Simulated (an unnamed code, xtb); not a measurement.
**C5H5NOS2: 7 structures ranked**

7 gas-phase structures of C5H5NOS2, from a drawn sample of its isomers (lower ones may exist). Each was relaxed with GFN2-xTB; where two conformers were screened, the lower at r2SCAN-D4/def2-SVP is listed:

A. `O=[S@@]1CCc2csnc21`, a singlet
B. `O=C(CS)c1cscn1`, a singlet
C. `CSc1csnc1C=O`, a singlet
D. `NC1=CC(=O)C(S)=CS1`, a singlet
E. `O=[S@@]1CCc2cnsc21`, a singlet
F. `S=C1C=COC(CS)=N1`, a singlet
G. `CSC1=CC(=O)C=NS1`, a singlet

**Question.** Estimate their order in r2SCAN-D4/def2-SVP energy at these geometries, lowest first.

**Answer.** Calculated order at r2SCAN-D4/def2-SVP: D (0.0), B (3.8), F (18.2), C (18.6), G (23.3), A (45.8), E (47.2) kcal/mol. Less than 1 kcal/mol parts F and C, so the order within that pair means little. CCSD(T)/def2-SVP + ΔMP2/def2-TZVPP after further relaxation puts B lowest instead.

Energies above the lowest of each column, in kcal/mol; the last columns are at B3LYP/def2-SVP geometries and were run for some of them only (a dash: not run or not comparable):

| structure | GFN2-xTB | HF/STO-3G | r2SCAN-D4/def2-SVP | B3LYP/def2-SVP | CCSD(T)/def2-SVP + ΔMP2/def2-TZVPP |
| --- | --- | --- | --- | --- | --- |
| D | 2.9 | 17.0 | 0.0 | 0.0 | 3.1 |
| B | 0.0 | 0.0 | 3.8 | 0.1 | 0.0 |
| F | 0.7 | 19.1 | 18.2 | 12.7 | 17.2 |
| C | 11.7 | 5.5 | 18.6 | 14.1 | – |
| G | 14.5 | 16.7 | 23.3 | – | – |
| A | 3.6 | 87.1 | 45.8 | – | – |
| E | 5.5 | 90.7 | 47.2 | – | – |

CCSD(T)/def2-SVP + ΔMP2/def2-TZVPP puts B lowest of those it was run on; r2SCAN-D4/def2-SVP picks D. CCSD(T)/def2-SVP + ΔMP2/def2-TZVPP orders those it was run on as B (0.0), D (3.1), F (17.2) kcal/mol. Some further structures that were screened fall inside this span and aren't listed. Flexible structures stand in one conformer each, not always the lowest. Frequencies (GFN2-xTB) were run for B, D, F alone. The ΔMP2 step shifts differences by up to 4.1 kcal/mol, which makes them less sure. ΔMP2 is the change of the MP2 energy from the smaller to the larger basis.

Over these structures GFN2-xTB departs from r2SCAN-D4/def2-SVP by 14.5 kcal/mol on average once a common shift is removed. The r2SCAN-D4/def2-SVP energy: about 2.8 s on a shared host (unnamed code).

Hardware used for the timed runs behind this: 4 threads of Arm Neoverse V1. The machines were shared with other jobs. The unnamed code was a development build.
